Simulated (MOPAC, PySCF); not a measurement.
CH₈Si₃, SMILES `C=[SiH][SiH2][SiH3]` (C–Si–Si–Si torsion 111°), neutral singlet in the gas phase. 

Z-matrix (Å, degrees):
```
Si
H 1 1.4880
H 1 1.4897 2 109.09
Si 1 2.3188 2 107.66 3 119.29
C 4 1.7070 1 122.36 2 9.31
H 5 1.0842 4 121.74 1 -3.15
H 5 1.0845 6 115.48 4 179.09
H 4 1.4845 5 119.73 6 -179.58
Si 1 2.3400 2 110.62 3 -120.48
H 9 1.4864 1 109.52 2 -57.02
H 9 1.4875 10 108.85 1 119.48
H 9 1.4876 10 109.16 11 118.65
```
Charge 0, multiplicity 1.

All levels are single points at this geometry (PBE0-D3(BJ)/def2-TZVP); Pople sets use spherical d functions. Orbital energies aren't observables, and empty levels follow the basis.

HF/6-31G* in PySCF gives dipole (D) = 0.78.

### Question
Estimate the dipole (D) from each of these levels: PBE-D3(BJ)/def2-TZVP in PySCF; PBE0-D3(BJ)/def2-TZVP in PySCF; B3LYP/6-31G* in PySCF; AM1 in MOPAC; PM6 in MOPAC.

### Answer

| level | dipole (D) |
|---|---|
| PBE-D3(BJ)/def2-TZVP in PySCF | 0.68 |
| PBE0-D3(BJ)/def2-TZVP in PySCF | 0.82 |
| B3LYP/6-31G* in PySCF | 0.48 |
| AM1 in MOPAC | 0.52 |
| PM6 in MOPAC | 2.28 |
